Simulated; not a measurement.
Au, charge +1, triplet (another spin typed on purpose, not shown lowest) (core potentials on Au).

The input:
Input:
```yaml
crystal:
  periodic: [false, false, false]
  atoms:
    - {symbol: Au, position_ang: [0.00000000, 0.00000000, 0.00000000]}
basis:
  gaussian:
    orbitals: def2-SVP
hamiltonian:
  xc: cam_b3lyp
total_charge: 1
magnetization: {spin_polarized: true, initial_magnetization: 2}
```

Question: What does this run give for the number of basis functions, total energy, <S^2>?

Answer: 
```
Property                          Value
-------------------------  ------------
number of basis functions            32
total energy               -135.2297 Eh
<S^2>                             2.000
```
